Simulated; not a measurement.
Two isomers of C2H7FSi2: A = `FC1C[SiH2][SiH2]1`, B = `FC1[SiH2]C[SiH2]1`.

Isolated molecules relaxed with PBE0-D4/def2-TZVP; ΔE leaves out vibrations. CBS: MP2 limit from def2 TZ/QZ plus the TZ coupled-cluster correction, frozen cores. DFT in def2-TZVPP. B3LYP here is the variant with VWN-RPA as its local correlation; programs differ in this.

Q: Which isomer does CCSD(T)/CBS put lower? Give the gap. (Best estimate.)

A: Computed: B, by 9.6 kcal/mol.

Q: Give E(B) − E(A) in kcal/mol with r2SCAN-D4, CCSD(T)/def2-TZVPP, B3LYP, CCSD/def2-TZVPP, B3LYP-D4, PBE-D4, ωB97M-V. (An estimate is asked.)

A: The calculation gave: r2SCAN-D4 -9.4, CCSD(T)/def2-TZVPP -8.8, B3LYP -9.2, CCSD/def2-TZVPP -9.1, B3LYP-D4 -9.3, PBE-D4 -7.8, ωB97M-V -10.5. None reverses the order clearly.

Largest T1 diagnostic: 0.013.

From PBE to PBE0 (25 % exact exchange), in def2-TZVPP and without D4, E(B) − E(A) moves by −0.8 kcal/mol.

Wall-clock times of runs on species here (12 atoms): PBE-D4/def2-TZVPP single point (2 runs), 1.6 to 2.9 s each; PBE0-D4/def2-TZVP vibrational analysis, 2.9 min. They ran on 4 threads of Intel Xeon 6975P-C (where recorded). Some hosts were shared, and the program was a development build.
